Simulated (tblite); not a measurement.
C₅H₇ClN₂Si.
Structure used (GFN2-xTB), in Å, numbered top down from 1:
```
atom  x, y, z in Å
N1     2.4167    2.0571   -0.9155
C2     2.0964    0.9972   -0.6388
C3     1.6659   -0.3431   -0.2919
C4     2.1162   -0.6458    1.0539
N5     2.4637   -0.8756    2.1160
C6     0.1271   -0.4435   -0.4034
Cl7   -0.3280   -2.1631   -0.1532
C8    -0.6040    0.4375    0.5848
Si9   -2.4979    0.1663    0.5546
H10    2.1384   -1.0543   -0.9834
H11   -0.1666   -0.2015   -1.4289
H12   -0.2235    0.2488    1.5905
H13   -0.3681    1.4771    0.3470
H14   -2.9059    0.0460   -0.8460
H15   -2.8350   -1.0395    1.3037
H16   -3.1032    1.3451    1.1693
```

Level: GFN2-xTB in tblite, geometry and Hessian alike; calculated harmonic values, unscaled, isolated species. Errors from tens to a few hundred cm⁻¹ against measured bands are possible. Modes of hydrogen on silicon can be 10 to 20 % off. One conformer, not necessarily the lowest.

Harmonic wavenumbers (cm⁻¹): 46.1, 51.1, 97.4, 112.4, 119.5, 153.8, 173.0, 269.0, 314.2, 364.9, 379.1, 463.5, 527.5, 554.2, 565.2, 621.8, 674.3, 763.5, 769.8, 786.5, 793.5, 819.7, 863.6, 994.1, 1028.7, 1091.7, 1128.1, 1167.7, 1188.6, 1239.7, 1256.7, 1308.6, 1469.4, 2270.0, 2297.9, 2311.1, 2402.8, 2423.2, 2902.4, 2937.3, 2971.9, 2988.8.

A = 1472, B = 806.6, C = 663.1 MHz; mass 158.007 u (most abundant isotopes); point group C1, symmetry number 1.

**Question.** What is the zero-point energy?

**Answer.** ½Σν̃ = 22831 cm⁻¹ = 273.12 kJ/mol.

**Question.** What is S at 200 K and 1 bar for an ideal gas of classical rigid rotors and harmonic oscillators?

**Answer.** Translation 163.70, rotation 122.18, vibration 98.24: S = 384.1 J/(mol K).

**Question.** And Cp and H(200 K) − H(0)?

**Answer.** Cp = 131.01 J/(mol K), of which vibrations give 97.75 (their classical limit is 42 R = 349.2); H(200 K) − H(0) = 17.06 kJ/mol without the zero-point energy, 10.41 from vibrations.

**Question.** What must be added to the electronic energy to get the Gibbs energy at 200 K and 1 bar?

**Answer.** ZPE + [H(200 K) − H(0)] − T·S = 273.12 + 17.06 − 76.82 = 213.36 kJ/mol.

**Question.** Blend soft modes into free rotors: weight 1/[1 + (100 cm⁻¹/ν̃)⁴] for the oscillator and the rest for a rotor with moment μB/(μ + B), μ = h/(8π²ν), B = 10⁻⁴⁴ kg m². What vibrational entropy results?

**Answer.** 90.48 J/(mol K) in place of 98.24, which changes −T·S at 200 K by +1.55 kJ/mol.

Hindered rotation and anharmonicity are outside this model. Other conformers, if any are populated, would add a mixing term that is left out. The structure is chiral; the term R ln 2 for an equal mix with its mirror image is left out.

The GFN2-xTB harmonic vibrations run behind this (16 atoms in its input) took 2.2 s of wall time on one thread of Intel Xeon at 2.5 GHz. The host was shared with other jobs, which can slow a run.
